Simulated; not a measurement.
The berkelium ion Bk82+, configuration [Ne] 3s2 3p3. Method: Dirac Kohn-Sham, exchange-only PBE, spin-unpolarised, spherical densities, finite nucleus; open shells fill j = l - 1/2 first; Fermi nuclear charge, rms radius 5.82 fm (estimated from 0.836 A^(1/3) + 0.57 fm); computed with a radial shooting solver on a logarithmic mesh with Libxc functionals.

Spin-orbit splittings of the eigenvalues, e(l+1/2) - e(l-1/2), with zeta = 2 splitting/(2l+1) and mean radii in bohr:

shell  occ.  splitting (eV)  zeta (eV)  <r> j=l-1/2  <r> j=l+1/2
2p        6            5100       3400      0.04135      0.05197
3p        3            1389      925.9       0.1183       0.1344

The run behind this took 0.05 s of wall time on one thread (processor not recorded).
